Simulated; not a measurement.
## Molecular dynamics, step by step

CH$_{6}$ClGaO, closed shell, PBE0-D4/def2-SVP. Settings (timestep in fs, temperature in K; T counts 24 degrees of freedom):

```yaml
hamiltonian: {xc: pbe0, dispersion: d4}
md: {n_steps: 40, timestep: 0.5, temperature: 500, ensemble: nvt_nose_hoover, seed: 210, initial_velocities: maxwell_boltzmann}
```

Start, the saddle point found with PBE0-D4 in triple zeta (not stationary at another level):

Ga1  (-0.425, 0.167, -0.084)
O2  (0.798, 1.194, -1.197)
C3  (0.197, -1.494, 0.709)
Cl4  (-2.425, 0.506, -0.821)
H5  (0.493, 1.760, -0.062)
H6  (0.044, 1.687, 0.829)
H7  (0.377, 1.628, -1.946)
H8  (1.241, -1.400, 1.008)
H9  (-0.406, -1.747, 1.582)
H10  (0.106, -2.302, -0.019)
(Å)

```json
{"step": "0", "time (fs)": "0.00", "potential energy less the start (meV)": "0.0", "kinetic energy (meV)": "517.0", "T (K)": "500"}
{"step": "2", "time (fs)": "1.00", "potential energy less the start (meV)": "72.0", "kinetic energy (meV)": "446.4", "T (K)": "432"}
{"step": "4", "time (fs)": "2.00", "potential energy less the start (meV)": "184.7", "kinetic energy (meV)": "335.5", "T (K)": "324"}
{"step": "6", "time (fs)": "3.00", "potential energy less the start (meV)": "233.2", "kinetic energy (meV)": "286.7", "T (K)": "277"}
{"step": "8", "time (fs)": "4.00", "potential energy less the start (meV)": "228.1", "kinetic energy (meV)": "290.6", "T (K)": "281"}
{"step": "10", "time (fs)": "5.00", "potential energy less the start (meV)": "244.3", "kinetic energy (meV)": "274.4", "T (K)": "265"}
{"step": "12", "time (fs)": "6.00", "potential energy less the start (meV)": "291.3", "kinetic energy (meV)": "228.6", "T (K)": "221"}
{"step": "14", "time (fs)": "7.00", "potential energy less the start (meV)": "309.2", "kinetic energy (meV)": "211.3", "T (K)": "204"}
{"step": "16", "time (fs)": "8.00", "potential energy less the start (meV)": "263.0", "kinetic energy (meV)": "257.0", "T (K)": "249"}
{"step": "18", "time (fs)": "9.00", "potential energy less the start (meV)": "189.6", "kinetic energy (meV)": "329.7", "T (K)": "319"}
{"step": "20", "time (fs)": "10.00", "potential energy less the start (meV)": "150.5", "kinetic energy (meV)": "368.5", "T (K)": "356"}
{"step": "22", "time (fs)": "11.00", "potential energy less the start (meV)": "177.8", "kinetic energy (meV)": "341.9", "T (K)": "331"}
{"step": "24", "time (fs)": "12.00", "potential energy less the start (meV)": "239.8", "kinetic energy (meV)": "281.6", "T (K)": "272"}
{"step": "26", "time (fs)": "13.00", "potential energy less the start (meV)": "260.0", "kinetic energy (meV)": "261.9", "T (K)": "253"}
{"step": "28", "time (fs)": "14.00", "potential energy less the start (meV)": "222.8", "kinetic energy (meV)": "298.3", "T (K)": "288"}
{"step": "30", "time (fs)": "15.00", "potential energy less the start (meV)": "191.4", "kinetic energy (meV)": "329.5", "T (K)": "319"}
{"step": "32", "time (fs)": "16.00", "potential energy less the start (meV)": "198.3", "kinetic energy (meV)": "323.4", "T (K)": "313"}
{"step": "34", "time (fs)": "17.00", "potential energy less the start (meV)": "226.9", "kinetic energy (meV)": "295.6", "T (K)": "286"}
{"step": "36", "time (fs)": "18.00", "potential energy less the start (meV)": "251.0", "kinetic energy (meV)": "272.3", "T (K)": "263"}
{"step": "38", "time (fs)": "19.00", "potential energy less the start (meV)": "245.9", "kinetic energy (meV)": "277.9", "T (K)": "269"}
{"step": "40", "time (fs)": "20.00", "potential energy less the start (meV)": "214.1", "kinetic energy (meV)": "309.3", "T (K)": "299"}
```

Step 6, positions (Å) and forces (eV/Å):

| atom | x | y | z | Fx | Fy | Fz |
| --- | --- | --- | --- | --- | --- | --- |
| Ga1 | -0.422 | 0.167 | -0.081 | -0.420 | -0.502 | 0.214 |
| O2 | 0.784 | 1.183 | -1.197 | -0.371 | 0.328 | -1.171 |
| C3 | 0.205 | -1.496 | 0.713 | -1.205 | 0.293 | -2.374 |
| Cl4 | -2.423 | 0.509 | -0.823 | -0.108 | 0.004 | -0.031 |
| H5 | 0.460 | 1.655 | -0.072 | 0.513 | 1.349 | 0.052 |
| H6 | 0.048 | 1.748 | 0.849 | -0.144 | -0.580 | -0.153 |
| H7 | 0.329 | 1.648 | -1.946 | 0.538 | -0.507 | 0.971 |
| H8 | 1.196 | -1.331 | 1.017 | 1.708 | 0.019 | 0.797 |
| H9 | -0.490 | -1.693 | 1.494 | -0.527 | -0.624 | 1.059 |
| H10 | 0.157 | -2.255 | -0.106 | 0.015 | 0.221 | 0.636 |

Step 12, positions (Å) and forces (eV/Å):

| atom | x | y | z | Fx | Fy | Fz |
| --- | --- | --- | --- | --- | --- | --- |
| Ga1 | -0.420 | 0.165 | -0.078 | -0.562 | -0.351 | 0.254 |
| O2 | 0.770 | 1.172 | -1.201 | 0.793 | -0.641 | 0.584 |
| C3 | 0.206 | -1.496 | 0.703 | 0.089 | 1.029 | 0.454 |
| Cl4 | -2.421 | 0.512 | -0.826 | -0.091 | -0.009 | -0.018 |
| H5 | 0.467 | 1.655 | -0.078 | 0.467 | 1.283 | 0.105 |
| H6 | 0.041 | 1.761 | 0.856 | -0.071 | -0.626 | -0.297 |
| H7 | 0.313 | 1.638 | -1.887 | -0.542 | 0.640 | -0.843 |
| H8 | 1.258 | -1.267 | 1.080 | -1.317 | -0.661 | -0.105 |
| H9 | -0.600 | -1.687 | 1.477 | 1.221 | -0.374 | -0.543 |
| H10 | 0.209 | -2.197 | -0.147 | 0.014 | -0.289 | 0.409 |

Step 36, positions (Å) and forces (eV/Å):

```
atom       x       y       z      Fx      Fy      Fz
 Ga1  -0.416   0.162  -0.064  -0.645   0.743  -0.385
  O2   0.732   1.147  -1.224   0.075   0.657  -0.729
  C3   0.203  -1.449   0.668   0.725  -2.177   3.144
 Cl4  -2.415   0.524  -0.836   0.018  -0.038   0.113
  H5   0.527   1.767  -0.065  -0.069  -0.248  -0.095
  H6   0.073   1.702   0.791  -0.051   0.132   0.446
  H7   0.206   1.663  -1.865   0.351  -0.356   0.194
  H8   1.117  -1.364   1.388  -1.278   0.155  -1.370
  H9  -0.553  -2.020   1.329   0.672   1.055  -0.939
 H10   0.458  -2.193  -0.094   0.204   0.076  -0.381
```

Last step (40):

Ga1  (-0.416, 0.163, -0.062)
O2  (0.730, 1.148, -1.230)
C3  (0.203, -1.452, 0.672)
Cl4  (-2.414, 0.525, -0.837)
H5  (0.500, 1.688, -0.067)
H6  (0.094, 1.734, 0.813)
H7  (0.192, 1.659, -1.892)
H8  (1.076, -1.379, 1.394)
H9  (-0.528, -2.055, 1.282)
H10  (0.517, -2.188, -0.083)
(Å)

Hardware: 8 CPU threads of an Intel Xeon 6975P-C, shared host. Wall time about 26 s.
